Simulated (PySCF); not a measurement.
**How the electrostatic solvation energy scales with the dielectric constant**

System: C2H7BF3N (SMILES CNC.FB(F)F), singlet, at a GFN2-xTB geometry. Level: M062X/6-31G (PySCF). Sums are taken with unrounded values, so a last digit can differ.

IEF-PCM at a fixed geometry gives E(solvent) - E(gas) = -13.32 kcal/mol in dimethylsulfoxide (ε = 46.826). Other solvents: dichloromethane (ε = 8.93), toluene (ε = 2.3741).

Question: Estimate the other solvents by scaling with f(ε) = (ε - 1)/(2ε + 1) (Onsager, for a dipole).

Answer: f = 0.4842 for dimethylsulfoxide; each estimate is -13.32 × f(ε)/0.4842.
| solvent | f(ε) | estimate (kcal/mol) | IEF-PCM run (kcal/mol) |
|---|---|---|---|
| dichloromethane | 0.4205 | -11.57 | -11.56 |
| toluene | 0.2390 | -6.58 | -6.61 |
The scaling leaves out higher multipoles, the cavity's shape and the solute's polarisation. Cavity and dispersion terms are in neither column.
